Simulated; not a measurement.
Question: All-electron atom: U LXXXI in [Ne] 3s2. All-electron calculation, scalar-relativistic Kohn-Sham, LB94 model potential, spin-polarised, spherical densities, finite nucleus; Fermi nuclear charge, rms radius 5.8571 fm. Program: a radial shooting solver on a logarithmic mesh with Libxc functionals. Some entries of the table are withheld. Estimate them.

| orbital | occ. | eigenvalue (eV) | <r^2> (bohr^2) |
|---|---|---|---|
| 1s | 2 | (1) | (2) |
| 2s | 2 | -29402.67 | 0.003810 |
| 2p | 6 | -25772.13 | 0.003370 |
| 3s | 2 | (3) | 0.02148 |

Answer: 
(1) 1s eigenvalue (eV): -124291.7
(2) 1s <r^2> (bohr^2): 0.0002608
(3) 3s eigenvalue (eV): -12048.65

Run time: the run behind this took 0.1 s on one thread (processor not recorded).
